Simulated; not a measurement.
Results of a calculation; reference values are marked as such.
Species: K4+. Configuration: [Ne] 3s2 3p3 (the NIST ground configuration).

Code: a radial shooting solver on a logarithmic mesh with Libxc functionals. Model: scalar-relativistic Kohn-Sham, exchange-only B88, spin-polarised, spherical densities, finite nucleus; open shells are filled with parallel spins first; Fermi nuclear charge, rms radius 3.4349 fm.

Energy parts (Ry):
total: -1192.89962
kinetic: 1201.40290
electron-nucleus: -2774.53632
Hartree: 442.80704
exchange: -62.57324

Orbitals (lengths in bohr, moments of r in powers of bohr; <r^-3> diverges for s and p1/2):
| orbital | occ. | eigenvalue (Ry) | <r^4> | <r^-3> | <r> |
|---|---|---|---|---|---|
| 1s up | 1 | -263.7782 | 0.0002012 | - | 0.08105 |
| 1s down | 1 | -263.7081 | 0.0002011 | - | 0.08103 |
| 2s up | 1 | -30.54353 | 0.05625 | - | 0.3871 |
| 2s down | 1 | -30.47482 | 0.05560 | - | 0.3866 |
| 2p up | 3 | -25.20709 | 0.04805 | 156.2 | 0.3494 |
| 2p down | 3 | -25.11310 | 0.04740 | 156.0 | 0.3491 |
| 3s up | 1 | -6.65913 | 3.732 | - | 1.167 |
| 3s down | 1 | -6.20936 | 3.963 | - | 1.177 |
| 3p up | 3 | -5.32860 | 5.035 | 19.62 | 1.236 |
| 3p down | 0 | -4.89647 | 5.564 | 19.23 | 1.257 |

The highest occupied level is 3p up at -72.499 eV. The density falls to 0.001 e/bohr^3 at r = 2.71 bohr. For comparison, the ionisation energy in NIST's Atomic Spectra Database is 82.7 eV (semi-empirical). In exact Kohn-Sham theory the highest level is minus the ionisation energy, but local and semilocal functionals leave it too shallow, through self-interaction and a potential that decays too fast; potentials with the right tail come closer. The spin density at the nucleus is -0.4350 e/bohr^3 (1s -0.7933, 2s 0.1109, 3s 0.2474). Summed over all electrons, <r^2> = 9.725 bohr^2, which gives a Langevin (diamagnetic) susceptibility term of -7.7 x 10^-6 cm^3/mol. Spin moment in Bohr magnetons: 3. The electron density at the nucleus is 5226 e/bohr^3 (large components only).

Cost: the calculation behind this took 0.1 s on one thread (processor not recorded).
